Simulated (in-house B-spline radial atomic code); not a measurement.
At⁷⁺. Computed with a B-spline radial atomic code. Model: all-electron spherical atom, spin shells full or empty, radial basis limit, no spin-orbit coupling, Breit or QED, empty-state partial waves extrapolated as (l+1/2)^-4, RPA, G0W0 and static COHSEX of the highest shell as one setting changes (uncorrelated shells keep exact exchange).

Without the two-electron picture change, core correlation of heavy ions comes too large.

Given: element At; charge 7; filled core Xe; hamiltonian one-electron scalar X2C; mean-field start r2SCAN; highest l of empty states 9; nuclear rms radius 5.5391 fm; highest mean-field shell 5d.

Shell: 4f 7 7, 5d 5 5 (electrons up and down).

| lowest nl shells left uncorrelated | RPA correlation energy (hartree) | G0W0 level (eV) | G0W0 minus most complete (meV) | COHSEX level (eV) | linearised minus solved G0W0 (meV) |
| --- | --- | --- | --- | --- | --- |
| 0 | -7.0706 | -133.49 | 0 | -136.94 | -14.5 |
| 1 | ? | ? | ? | ? | ? |
| 2 | -6.5948 | -133.49 | 1.1 | -136.94 | -14.5 |
| 3 | ? | ? | ? | ? | ? |
| 4 | -5.7631 | -133.49 | 4.5 | -136.94 | -14.5 |
| 5 | -5.1375 | -133.48 | 9.1 | -136.94 | -14.5 |
| 6 | -4.0944 | -133.47 | 23.8 | -136.9 | -14.4 |
| 7 | -3.9047 | -133.47 | 21.4 | -136.9 | -14.4 |
| 8 | -3.3376 | -133.48 | 10.4 | -136.9 | -14.5 |
| 9 | -2.3788 | -133.6 | -102.1 | -137.08 | -14.8 |
| 10 | -1.0183 | -133.32 | 168.8 | -136.47 | -14.1 |
| 11 | -0.88451 | -133.35 | 140.3 | -136.47 | -14.2 |
| 12 | -0.50119 | -133.9 | -407.4 | -136.97 | -15.1 |

Task: What follows for lowest nl shells left uncorrelated = 3?

Result: RPA correlation energy -5.965 hartree; G0W0 level -133.49 eV; G0W0 minus most complete 3 meV; COHSEX level -136.94 eV; linearised minus solved G0W0 -14.5 meV.

Task: What follows for lowest nl shells left uncorrelated = 1?

Result: RPA correlation energy -6.8131 hartree; G0W0 level -133.49 eV; G0W0 minus most complete 0.1 meV; COHSEX level -136.94 eV; linearised minus solved G0W0 -14.5 meV.

Run times: 13 timed runs behind this took 1.6 to 5.9 s of wall time each (median 3.7 s), on one thread of Arm Neoverse N1. The hosts were shared with other jobs.
